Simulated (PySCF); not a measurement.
Species: C₇H₁₁N.
Structure used (GFN2-xTB), in Å, numbered top down from 1:
```xyz
19
C7H11N angstrom
C      2.820    0.253    0.172
N      1.714   -0.234    0.492
C      0.599   -0.165   -0.402
C     -0.135   -1.511   -0.463
C     -1.597   -1.134   -0.687
C     -1.777    0.102    0.194
C     -0.448    0.801    0.130
C     -0.205    2.053    0.467
H      3.033    0.736   -0.790
H      3.633    0.199    0.882
H      0.902    0.166   -1.413
H     -0.012   -2.007    0.500
H      0.262   -2.160   -1.243
H     -2.279   -1.941   -0.426
H     -1.757   -0.872   -1.734
H     -2.594    0.746   -0.129
H     -1.970   -0.201    1.226
H      0.784    2.476    0.405
H     -0.983    2.704    0.828
```

Theory: TDDFT PBE0/def2-SVPD, vertical, gas phase, core orbitals frozen in the response in PySCF 2.14.0, density-fitted response routines.

Broadening: Gaussians 0.3 eV wide at half height, area fixed by f = 4.319×10⁻⁹ ∫ε dν̃. The width is an assumption, not a result. The curve ends short of the highest state used, and states not computed would add to its high-energy end.

(λ (nm), ε (L mol⁻¹ cm⁻¹)): (191.7, 1698), (193.8, 907), (195.9, 1189), (198.0, 2162), (200.1, 3269), (202.2, 3902), (204.3, 3873), (206.4, 3586), (208.5, 3567), (210.6, 3873), (212.7, 4084), (214.8, 3792), (216.9, 2981), (219.0, 1971), (221.1, 1100), (223.2, 523), (225.3, 213), (227.4, 75), (229.5, 23), (231.6, 6), (233.6, 2), (235.7, 1), (237.8, 2), (239.9, 5), (242.0, 12), (244.1, 24), (246.2, 41), (248.3, 64), (250.4, 88), (252.5, 109), (254.6, 121), (256.7, 121), (258.8, 110), (260.9, 92), (263.0, 70), (265.1, 49), (267.2, 32), (269.3, 19), (271.4, 11), (273.5, 6), (275.6, 3), (277.7, 1), (279.8, 1), (281.9, 0)

Q: Locate the maxima and give the states behind the curve.

A: 256 nm (4.85 eV), ε about 120, made up of S1 (100%); 213 nm (5.83 eV), ε about 4100, made up of S2 (94%); 203 nm (6.11 eV), ε about 4000, made up of S3 (93%) (ε in L mol⁻¹ cm⁻¹; maxima over ε = 5, shares over 10%). At its high-energy end, 6.47 eV, the curve is still rising (ε about 1700, from S4). The states used: S1 4.85 eV (f 0.0014); S2 5.81 eV (f 0.043); S3 6.13 eV (f 0.042); S4 6.69 eV (f 0.084); S5 6.86 eV (f 0.011); S6 7.07 eV (f 0.092).

Q: What would ε be at 5.83 eV, the highest of these maxima, with half the width (0.15 eV)?

A: About 7390 L mol⁻¹ cm⁻¹ against 4080, a factor of about 1.8; a lone state at its own centre would give exactly 2.

Q: On this curve, what absorbance would a 10⁻³ mol/L sample give at 193 nm over a 1 cm path?

A: 193 nm is 6.424 eV, where ε is about 1100 L mol⁻¹ cm⁻¹, so A = ε c l ≈ 1.1 (Beer–Lambert, with the gas-phase spectrum and the assumed width).

Q: Coming from long wavelengths, where does ε first pass 100 L mol⁻¹ cm⁻¹?

A: At about 260 nm (4.77 eV), 0.08 eV below S1.

One conformer stands for the species.

The TDDFT PBE0/def2-SVPD run behind this (19 atoms in its input) took 64 s on one thread of Arm Neoverse V2, with a peak memory of 1 GiB. The host was shared, so the time is rough.
